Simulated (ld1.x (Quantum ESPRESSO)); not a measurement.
**Logarithmic derivatives: thorium (Th), TM**

ld1.x (Quantum ESPRESSO) 7.5 input, shortened:

```
&input
   title='Th', zed=90., rel=2, dft='PBESOL', iswitch=3,
   config='[Rn] 5f0 6d2 7s2 7p0', rel_dist='average'
 /
 &inputp
   pseudotype=2, tm=.true., lloc=0,
   nlcc=.false.
 /
4
6P  2  1   6.00   0.00  2.20  2.20  0.0
6D  3  2   2.00   0.00  3.35  3.35  0.0
5F  4  3   0.00   0.00  1.90  1.90  0.0
7S  1  0   2.00   0.00  3.80  3.80  0.0
 &test
   configts(1)='5f0 6p6 6d2 7s2 7p0'
 /
```

Open shells are filled in proportion to 2j + 1 (rel_dist='average').

The phase is arctan(r·u′/u) with u = r·R(r), unwrapped; energies in Ry, scanned from -4 to 5 Ry. A pole is an energy at which the radial function vanishes at the test radius. The pseudo phase is shifted by a multiple of π to meet the all-electron one at the reference energy, and phase errors are pseudo minus all-electron; the curves can meet again beyond the range given. Levels narrower than the energy grid can be missing from the lists of poles.

**Question.** For each channel, where are the poles, and over which energies does the pseudopotential scatter like the atom?

**Answer.**

```tsv
channel	radius (bohr)	reference energy (Ry)	poles, all-electron	poles, pseudo	unbroken range about the reference energy with phases within 0.05 rad	phase error 1 Ry above the reference energy (rad)
s	4.08	-0.33	-3.34, 0.49, 4.43	0.45, 2.87	-3.3 to 1.1	-0.018
p1/2	4.08	-2.15	-2.13, 1.12	-2.13, 1.85	below -0.6	+0.011
p3/2	4.08	-1.57	-1.53, 1.54	-1.53, 2.18	below -0.4	+0.025
d3/2	4.08	-0.25	0.02, 2.92	0.02, 3.52	below 0.7	+0.049
d5/2	4.08	-0.21	0.09, 3.04	0.10, 3.63	below 0.8	+0.040
f5/2	4.08	-0.30	-0.27, 1.94	-0.27, 2.83	below 0.2	+0.448
f7/2	4.08	-0.25	-0.22, 1.97	-0.22, 2.86	below 0.2	+0.523
```

Phases in the p3/2 channel:

```
E (Ry)  all-electron  pseudo
 -4.00         1.440   1.440
 -3.76         1.435   1.436
 -3.52         1.430   1.430
 -3.28         1.424   1.424
 -3.04         1.417   1.417
 -2.80         1.408   1.409
 -2.56         1.398   1.399
 -2.32         1.384   1.385
 -2.08         1.364   1.366
 -1.84         1.323   1.326
 -1.60        -0.031  -0.017
 -1.36        -1.738  -1.735
 -1.12        -1.793  -1.787
 -0.88        -1.840  -1.829
 -0.64        -1.900  -1.879
 -0.40        -1.998  -1.954
 -0.16        -2.196  -2.083
  0.08        -2.739  -2.357
  0.32        -3.800  -3.046
  0.56        -4.316  -3.919
  0.80        -4.508  -4.308
  1.04        -4.604  -4.475
  1.28        -4.664  -4.565
  1.52        -4.708  -4.621
  1.76        -4.745  -4.662
  2.00        -4.779  -4.693
  2.24        -4.814  -4.719
  2.48        -4.857  -4.742
  2.72        -4.916  -4.765
  2.96        -5.012  -4.788
  3.20        -5.219  -4.814
  3.44        -5.886  -4.845
  3.68        -7.067  -4.886
  3.92        -7.477  -4.947
  4.16        -7.624  -5.053
  4.40        -7.698  -5.295
  4.64        -7.744  -6.064
  4.88        -7.775  -7.126
```

Cost: the run behind this took 6.6 s of wall time on one thread (processor not recorded).
